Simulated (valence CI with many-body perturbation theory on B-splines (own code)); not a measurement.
Cn7+: calculated level list

Computed by valence CI with perturbative core correlation (CI+MBPT): five valence electrons over a frozen Dirac-Fock core [Rn] 5f14, radial functions for each j: 7 s, 7 p, 8 d, 6 f, 4 g, 1 h, with the one-electron correlation potential Σ1, the two-electron term Σ2, the three-electron term Σ3, Breit, model QED; selected CI, second order for the rest, scaled by the run's own slope (own B-spline code, finite nucleus).

No measured spectrum was set against this ion. As an estimate, terms of the open shell hold to 2 to 4 % of their energy, and close levels can change places; different configurations can be misplaced against each other by 1,000 to 8,000 cm⁻¹. Among the levels kept, up to 1600 cm⁻¹ of a level comes from second order outside the variational space, and about a tenth of that is noise between levels of different J, which matters for small intervals. The list stops below the first excitations out of the core. The start configuration was taken from a lighter ion of the sequence.

Levels 91 to 135 of 189, with energies above the lowest level, (6d3/2^4 6d5/2) J=5/2. "Leading %" is the weight of the configuration and term that name the level; weights of strongly mixed levels are sums over their largest components and can fall short. In the jj column 3d3/2^4 stands for four electrons in 3d with j = 3/2. Lifetimes count E1, E2, E3, M1 and M2 decay at the calculated energies, and are blank where another channel may lead or the interval is too uncertain; long ones can be off by a factor of two.

```
No.  Configuration  Term     J  E (cm⁻¹)  Leading %  Lifetime                    Leading jj
 91         6d4 7s    4F   7/2    197360         38    219 μs       6d3/2 6d5/2^3 7s (93 %)
 92         6d4 7s    4P   3/2    198070         38   34.7 μs       6d3/2 6d5/2^3 7s (72 %)
 93         6d4 7s    2S   1/2    199230         55    179 μs       6d3/2 6d5/2^3 7s (64 %)
 94         6d4 7s    2G   9/2    200020         76    193 μs       6d3/2 6d5/2^3 7s (90 %)
 95         6d4 7p   6F°   5/2    200580         26    684 ps    6d3/2^3 6d5/2 7p1/2 (84 %)
 96         6d4 7s    2F   5/2    201000         42    174 μs       6d3/2 6d5/2^3 7s (78 %)
 97         6d4 7p   2H°   9/2    202070         21    760 ps    6d3/2^3 6d5/2 7p1/2 (94 %)
 98         6d4 7p   4F°   7/2    202870         18    512 ps    6d3/2^3 6d5/2 7p1/2 (90 %)
 99         6d4 7p   4P°   3/2    203790         28    201 ps    6d3/2^3 6d5/2 7p1/2 (78 %)
100         6d4 7s    2D   5/2    204390         52    147 μs       6d3/2 6d5/2^3 7s (69 %)
101         6d4 7s    2F   7/2    204600         47    193 μs       6d3/2 6d5/2^3 7s (79 %)
102         6d4 7s    2P   1/2    207630         56   61.7 μs       6d3/2 6d5/2^3 7s (55 %)
103         6d4 7s    2D   3/2    209070         43   58.9 μs       6d3/2 6d5/2^3 7s (73 %)
104         6d4 7p   2F°   7/2    209950         21    153 ps    6d3/2^3 6d5/2 7p1/2 (90 %)
105         6d4 7p   4P°   5/2    211920         17    122 ps    6d3/2^3 6d5/2 7p1/2 (82 %)
106        6d3 7s2    4F   5/2    212660         79   7.50 μs     6d3/2^2 6d5/2 7s^2 (85 %)
107         6d4 7s    4F   9/2    213850         40    153 μs             6d5/2^4 7s (87 %)
108        6d3 7s2    4P   3/2    220730         36   1.93 μs     6d3/2^2 6d5/2 7s^2 (84 %)
109         6d4 7s    2F   7/2    222080         26   11.2 μs             6d5/2^4 7s (46 %)
110        6d3 7s2    2H   9/2    223500         40   5.13 μs     6d3/2^2 6d5/2 7s^2 (90 %)
111         6d4 7s    2F   7/2    224290         24   8.12 μs             6d5/2^4 7s (41 %)
112        6d3 7s2    4P   1/2    226700         51   1.61 μs     6d3/2^2 6d5/2 7s^2 (80 %)
113         6d4 7p   2D°   3/2    226790         20    333 ps  6d3/2^2 6d5/2^2 7p1/2 (81 %)
114         6d4 7p   6F°   5/2    227930         26    374 ps  6d3/2^2 6d5/2^2 7p1/2 (85 %)
115         6d4 7p   6F°   1/2    228060         38    306 ps  6d3/2^2 6d5/2^2 7p1/2 (91 %)
116         6d4 7s    2D   3/2    228400         56    114 μs             6d5/2^4 7s (78 %)
117         6d4 7s    2D   5/2    228990         52   66.9 μs             6d5/2^4 7s (66 %)
118         6d4 7p   4H°   7/2    229610         22    290 ps  6d3/2^2 6d5/2^2 7p1/2 (89 %)
119         6d4 7p   4I°   9/2    231160         28    359 ps  6d3/2^2 6d5/2^2 7p1/2 (94 %)
120         6d4 7p   4H°   7/2    236240         28    181 ps  6d3/2^2 6d5/2^2 7p1/2 (92 %)
121         6d4 7p   4D°   3/2    236270         37    316 ps  6d3/2^2 6d5/2^2 7p1/2 (84 %)
122         6d4 7p   4I°  11/2    236530         32    379 ps  6d3/2^2 6d5/2^2 7p1/2 (97 %)
123         6d4 7p   4G°   5/2    237620         24    136 ps  6d3/2^2 6d5/2^2 7p1/2 (81 %)
124         6d4 7p   2I°  13/2    240710         36    404 ps  6d3/2^2 6d5/2^2 7p1/2 (96 %)
125         6d4 7p   2H°   9/2    241040         23    194 ps  6d3/2^2 6d5/2^2 7p1/2 (95 %)
126         6d4 7p   4F°   5/2    241710         27    205 ps  6d3/2^2 6d5/2^2 7p1/2 (89 %)
127         6d4 7p   4P°   1/2    242080         31    155 ps  6d3/2^2 6d5/2^2 7p1/2 (85 %)
128        6d3 7s2    4P   5/2    243220         50    791 ns     6d3/2^2 6d5/2 7s^2 (76 %)
129         6d4 7p   2F°   7/2    244360         22    195 ps  6d3/2^2 6d5/2^2 7p1/2 (86 %)
130         6d4 7p   2H°   9/2    245860         26    173 ps  6d3/2^2 6d5/2^2 7p1/2 (92 %)
131         6d4 7p   4F°   3/2    247470         17    149 ps  6d3/2^2 6d5/2^2 7p1/2 (82 %)
132         6d4 7p   2H°  11/2    247970         41    104 ps  6d3/2^2 6d5/2^2 7p1/2 (95 %)
133         6d4 7p   2F°   7/2    249930         32    124 ps  6d3/2^2 6d5/2^2 7p1/2 (93 %)
134         6d4 7s    2S   1/2    250560         49   29.5 μs             6d5/2^4 7s (64 %)
135        6d3 7s2    4F   7/2    250610         49   5.00 μs     6d3/2 6d5/2^2 7s^2 (88 %)
```

Where two levels of one J and parity lie close, their mixing, g and order are uncertain.

Time and hardware: the calculation behind this took 16 min of wall time on one thread of Intel Xeon at 2.3 GHz. The host was shared with other jobs.
